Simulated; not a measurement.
Values are calculated unless marked as measured or tabulated.
All-electron atom: Fm IV in [Rn] 5f10 6d1 (not the ground configuration). Level of theory: Dirac Kohn-Sham, PBEsol, spin-unpolarised, spherical densities, finite nucleus; open shells fill j = l - 1/2 first; Fermi nuclear charge, rms radius 5.89 fm (estimated from 0.836 A^(1/3) + 0.57 fm) (a radial shooting solver on a logarithmic mesh with Libxc functionals).

Normalised radial functions P(r) = r R(r) (large component), r in bohr:

r,5d5/2,5f7/2,6d3/2
0.001451,0.0001,0.0000,0.0001
0.001982,0.0002,0.0000,0.0002
0.002687,0.0004,0.0000,0.0003
0.003641,0.0009,0.0000,0.0006
0.004934,0.0021,0.0000,0.0013
0.006688,0.0048,0.0000,0.0025
0.009063,0.0108,0.0001,0.0051
0.01228,0.0236,0.0004,0.0102
0.01665,0.0496,0.0013,0.0199
0.02274,0.1008,0.0038,0.0379
0.03082,0.1877,0.0106,0.0669
0.04177,0.3173,0.0276,0.1077
0.05661,0.4667,0.0662,0.1508
0.07673,0.5534,0.1439,0.1683
0.104,0.4349,0.2743,0.1172
0.1409,0.0140,0.4402,-0.0238
0.191,-0.5483,0.5565,-0.1884
0.2609,-0.7612,0.4719,-0.2147
0.3536,-0.2147,0.0923,-0.0023
0.4793,0.7655,-0.4775,0.2856
0.6495,1.3408,-0.9399,0.3239
0.8803,1.1267,-1.0508,-0.0042
1.193,0.5653,-0.8458,-0.4612
1.617,0.1718,-0.5273,-0.7407
2.191,0.0293,-0.2560,-0.7189
2.994,0.0022,-0.0888,-0.4718
4.057,0.0001,-0.0209,-0.2079
5.499,0.0000,-0.0027,-0.0538
7.452,0.0000,-0.0002,-0.0068

5d5/2: eigenvalue -166.08 eV, 2 radial nodes at r = 0.142, 0.379 bohr, <r> = 0.753 bohr, 90 % of the charge inside 1.09 bohr. 5f7/2: eigenvalue -38.027 eV, 1 radial node at r = 0.373 bohr, <r> = 1.05 bohr, 90 % of the charge inside 1.65 bohr. 6d3/2: eigenvalue -25.784 eV, 3 radial nodes at r = 0.135, 0.354, 0.878 bohr, <r> = 2.17 bohr, 90 % of the charge inside 3.22 bohr.

Run time: the calculation behind this needed 0.23 s on one thread (processor not recorded).
